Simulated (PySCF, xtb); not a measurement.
Ga(OH)3(OH2) (GaH₅O₄), SMILES O.[OH][Ga]([OH])[OH] (of its parts, which are bonded in the computed structure), neutral, multiplicity 1. Other conformers were not sampled.

Harmonic wavenumbers (cm⁻¹) from xtb with GFN2-xTB at its own minimum, in rising order: 63, 108, 141, 163, 167, 195, 221, 248, 291, 312, 414, 480, 489, 542, 554, 631, 648, 663, 1433, 3499, 3522, 3669, 3672, 3690.

Q: What does PBE0-D3(BJ)/def2-SVP run with PySCF 2.14.0 give at its own minimum? (An estimate is asked for; the answer gives what the named calculation found.)

A: 69, 117, 158, 180, 204, 236, 272, 282, 343, 400, 633, 648, 690, 725, 743, 786, 808, 830, 1618, 3691, 3837, 3923, 3924, 3934. Paired by order, the mean absolute difference is 135 cm⁻¹ and the zero-point energies are 36.9 and 41.5 kcal/mol.
